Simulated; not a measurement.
Values are calculated unless marked as measured or tabulated.
All-electron atom: the sulfur ion S2+ in [He] 2s2 2p5 3s2 3p3 (not the ground configuration).

Level of theory: Dirac Kohn-Sham, PBE, spin-unpolarised, spherical densities, point nucleus; open shells are shared between the two j in proportion to 2j + 1 (a radial shooting solver on a logarithmic mesh with Libxc functionals).

Energy parts (eV):
total: -10659.826
kinetic: 10709.491
electron-nucleus: -24900.416
Hartree: 4178.473
exchange-correlation: -647.374

Orbitals (lengths in bohr, moments of r in powers of bohr; <r^-3> diverges for s and p1/2):
| orbital | occ. | eigenvalue (eV) | <r^-3> | <r^2> | small-component weight |
|---|---|---|---|---|---|
| 1s1/2 | 2 | -2468.778 | - | 0.01261 | 3.24e-03 |
| 2s1/2 | 2 | -259.7307 | - | 0.2598 | 5.17e-04 |
| 2p1/2 | 1.66667 | -207.3445 | - | 0.2249 | 4.97e-04 |
| 2p3/2 | 3.33333 | -205.9918 | 85.90 | 0.2270 | 4.94e-04 |
| 3s1/2 | 2 | -43.2656 | - | 2.550 | 9.73e-05 |
| 3p1/2 | 1 | -31.3107 | - | 3.106 | 8.12e-05 |
| 3p3/2 | 2 | -31.1716 | 8.884 | 3.126 | 8.08e-05 |

The highest occupied level is 3p3/2 at -31.172 eV. The density falls to 0.001 e/bohr^3 at r = 3.34 bohr.

The run behind this needed 5.3 s of wall time on one thread (processor not recorded).
